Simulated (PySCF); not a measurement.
# Polarisability and C₆ of At⁻ (astatine, charge -1)

[Rn], closed-shell 1S. Calculation: PySCF 2.14, in aug-cc-pwCVTZ-DK3 with one added diffuse shell each of s, d, f type (12s10p9d6f1g, 138 functions); the spin-free X2C one-electron Hamiltonian (Gaussian nucleus). Coupled (time-dependent) response in atomic units; α is the mean over directions.

| method | mean α (bohr³) | C₆ (like pair) | S(−4) |
| --- | --- | --- | --- |
| UHF | 76.22 | 1177 | 1676 |

S(−4) is the Cauchy moment in α(ω) = α(0) + S(−4) ω² + …

α(iu) at UHF:

| u (hartree) | α(iu) (bohr³) |
| --- | --- |
| 0 | 76.22 |
| 0.0500 | 72.37 |
| 0.100 | 63.70 |
| 0.200 | 46.14 |
| 0.300 | 33.78 |
| 0.500 | 19.95 |
| 0.750 | 12.04 |
| 1.00 | 8.178 |
| 1.50 | 4.673 |
| 2.00 | 3.132 |
| 3.00 | 1.757 |
| 5.00 | 0.8009 |

A single London oscillator, α(iu) = α/(1 + u²/ω²), gives C₆ = (3/4) ω α². Matching the computed C₆ needs ω = 4 × 1177 / (3 × 76.22²) = 0.270 hartree.

For an ion, C₆ is the dispersion term alone; charge-induced terms of lower order in 1/R come first.

Spin-orbit coupling, which splits the p, d and f shells strongly at this Z, is absent.
